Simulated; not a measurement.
Reactions of `B[O][AlH][BH2]`.

Gas-phase electronic energies from the program, PBE0-D4/def2-TZVP geometries. CCSD(T)/CBS is the MP2 limit (def2-TZVPP, def2-QZVPP) plus CCSD(T) − MP2 in def2-TZVPP, frozen cores. This one scheme is used for every species. Functionals use def2-TZVPP. Elements past krypton have def2 core potentials. For Br, I outer-core shells are correlated without core-valence functions, which leaves a few kJ/mol of doubt a bond. Scalar relativity is left out up to krypton. Each species was taken in one conformer, which may not be the lowest. Close contacts that the SMILES don't draw, and that count in the energies: Cl···B 2.15 Å in `BC(F)Cl`; I···B 2.47 Å in `BC(Cl)I`.

```tsv
reaction	PBE-D4 (kJ/mol)	CCSD/CBS(def2) (kJ/mol)	MP2/CBS(def2) (kJ/mol)
`B[O][AlH][BH2]` + `[CH3][AlH][C]#N` → `[BH2][AlH][AlH][CH3]` + `BOC#N`	271	327	342
`B[O][AlH][BH2]` + `C[SiH2]O` → `B[SiH2]O` + `B[O][AlH][CH3]`	-9	-2	-4
`B[O][AlH][BH2]` + HBr → `BBr` + `[BH2][AlH][OH]`	52	53	48
`B[O][AlH][BH2]` + `O[SiH2]S[SiH3]` → `BO[SiH2]S[SiH3]` + `[BH2][AlH][OH]`	9	7	6
`B[O][AlH][BH2]` + `C=CO[SiH2]C` → `[BH2][AlH][O][SiH2]C` + `BOC=C`	-17	-23	-20
`B[O][AlH][BH2]` + `C=CN(C)[SiH3]` → `[BH2][AlH][N](C)[SiH3]` + `BOC=C`	78	83	89
`B[O][AlH][BH2]` + `C=C(S)Cl` → `BSC(=C)Cl` + `[BH2][AlH][OH]`	32	46	37
`B[O][AlH][BH2]` + `OC(F)Cl` → `BC(F)Cl` + `B[O][AlH][OH]`	-214	-216	-236
`B[O][AlH][BH2]` + SiH₄ → `[BH2][AlH2]` + `BO[SiH3]`	64	62	63
`B[O][AlH][BH2]` + `OC(Cl)I` → `B[O][AlH][OH]` + `BC(Cl)I`	-266	-278	-302
```

Question: Give the CCSD(T)/CBS values in the same order. (Best estimate.)

Answer: the program gave: 323, -3, 52, 6, -22, 81, 41, -220, 62, -282 kJ/mol.

Largest T1 diagnostic: 0.016, for `BOC#N`.

Wall-clock times of runs on species here (2 to 14 atoms): PBE0-D4/def2-TZVPP single point (27 runs), 0.45 to 23 s each on 2 to 4 threads, plus one NVIDIA H100 GPU for one of the runs; PBE0-D4/def2-TZVP vibrational analysis (22 runs), 3.5 s to 3.8 min each on 2 to 4 threads. They ran on various AMD EPYC, Arm Neoverse and Intel Xeon processors (where recorded). Some hosts and some GPUs were shared with other jobs. The program was a development build.
